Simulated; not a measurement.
Gas-phase electronic energies from the program, PBE0-D4/def2-TZVP geometries. CCSD(T)/CBS is the MP2 limit (def2-TZVPP, def2-QZVPP) plus CCSD(T) − MP2 in def2-TZVPP, frozen cores. DFT in def2-TZVPP. B3LYP here is the variant with VWN-RPA as its local correlation; programs differ in this. For Ge outer-core shells are correlated without core-valence functions, which leaves a few kJ/mol of doubt a bond. Scalar relativity is left out up to krypton. One conformer a species, not always the lowest.

Reaction (ligand exchange at a B–N bond): `C[N]([GeH3])BF` + `O[SiH2][SiH3]` → `FBO[SiH2][SiH3]` + `C[NH][GeH3]`

```csv
level,ΔE (kJ/mol),difference from CCSD(T)/CBS
r2SCAN-D4,-8.5,-1.1
PBE0-D4,-6.4,1.0
ωB97M-V,-8.7,-1.3
r2SCAN,-8.6,-1.2
PBE0,-6.6,0.8
B3LYP,-11.4,-4.0
SCS-MP2/def2-TZVPP,-7.4,0.0
CCSD(T)/def2-TZVPP,-6.2,1.2
MP2/def2-QZVPP,-5.2,2.2
HF/CBS(def2),-24.2,-16.8
CCSD(T)/CBS,-7.4,0
```

Largest T1 diagnostic among the species: 0.013.

In def2-TZVPP, CCSD(T) changes the Hartree–Fock value by +16.9 kJ/mol (the triples alone add +2.1 kJ/mol) and MP2 changes it by +18.9 kJ/mol.

CCSD(T)/CBS has its own doubt, a few kJ/mol and more with outer-core shells, so smaller differences from it don't rank the levels.

Wall-clock times of runs on species here (9 to 12 atoms): PBE0-D4/def2-TZVPP single point (4 runs), 2.6 to 4 s each; PBE0-D4/def2-TZVP vibrational analysis (3 runs), 80 s to 2.8 min each. They ran on 2 to 4 threads of various AMD EPYC, Arm Neoverse and Intel Xeon processors (where recorded). Some hosts were shared, so the times are rough. The program was a development build.
